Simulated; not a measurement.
Input file:

```yaml
crystal:
  periodic: [false, false, false]
  atoms:
    - { symbol: Si, position_ang: [-1.0642, 0.0075, -1.1453] }
    - { symbol: Cl, position_ang: [0.087, -2.0713, -0.4073] }
    - { symbol: H, position_ang: [-1.168, -0.721, -2.4333] }
    - { symbol: H, position_ang: [-2.4526, 0.2061, -0.7706] }
    - { symbol: C, position_ang: [0.2807, 1.2925, -1.5058] }
    - { symbol: H, position_ang: [-0.1179, 0.0327, 1.5964] }
    - { symbol: F, position_ang: [-0.8881, 0.4888, 0.7902] }
    - { symbol: H, position_ang: [0.7024, -1.5688, 1.1576] }
    - { symbol: "N", position_ang: [0.7808, -0.7457, 2.2014] }
    - { symbol: H, position_ang: [-0.0983, 1.9936, -2.2435] }
    - { symbol: H, position_ang: [0.5835, 1.8607, -0.632] }
    - { symbol: H, position_ang: [1.1656, 0.825, -1.9292] }
    - { symbol: H, position_ang: [0.4756, -1.2202, 3.0344] }
    - { symbol: H, position_ang: [1.7136, -0.38, 2.287] }
magnetization:
  spin_polarized: true
basis:
  gaussian: { orbitals: STO-3G }
hamiltonian:
  xc: pbe0
md:
  timestep: 0.5
  n_steps: 137
  ensemble: nve
  temperature: 100.0
  initial_velocities: maxwell_boltzmann
  seed: 588396
```

Command:

```bash
$ dft run input.yaml --threads 1 --pin off --max-ram 2048MiB --backend cpu --events-out ev --progress --plain --runs-dir out
```

Hardware: 1 thread of Intel(R) Xeon(R) Platinum 8259CL CPU @ 2.50GHz (Skylake/Cascade Lake) (shared host).

Problem. Roughly how long does this run take, and how much memory?

Solution. 13 min, with a peak of 0.18 GiB, for 138 ionic steps.
